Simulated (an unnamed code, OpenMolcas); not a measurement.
CH2ClNSi (SMILES N#C[SiH2]Cl): the vertical ionisation energy, rung by rung

The species is CH2ClNSi (6 atoms), meant as a singlet with charge 0. As SMILES, `N#C[SiH2]Cl`. Geometry: relaxed at PBE0-D4/def2-TZVP.

Each level gives the vertical ionisation energy (to the doublet cation) (eV). The values are calculated.

| level | kind | program | value (eV) |
| --- | --- | --- | --- |
| HF/def2-SVPD | Hartree–Fock | unnamed code | 11.58 |
| SVWN5/def2-SVPD | LDA | OpenMolcas | 11.51 |
| BLYP/def2-SVPD | GGA | OpenMolcas | 11.25 |
| M06-L/def2-SVPD | meta-GGA | OpenMolcas | 11.90 |
| r2SCAN0/def2-SVPD | hybrid meta-GGA | unnamed code | 12.03 |
| CAM-B3LYP/def2-SVPD | range-separated hybrid | unnamed code | 12.17 |
| RPA@PBE0/def2-SVPD | RPA | unnamed code | 12.01 |
| MP2/def2-SVPD | perturbation theory | unnamed code | 13.41 |
| CCSD/def2-SVPD | coupled cluster or CI | unnamed code | 12.50 |

The values span 11.25 to 13.41 eV. The second state's dipole differs much between rows, so they may not all be the same state.

The unnamed code was a development build.
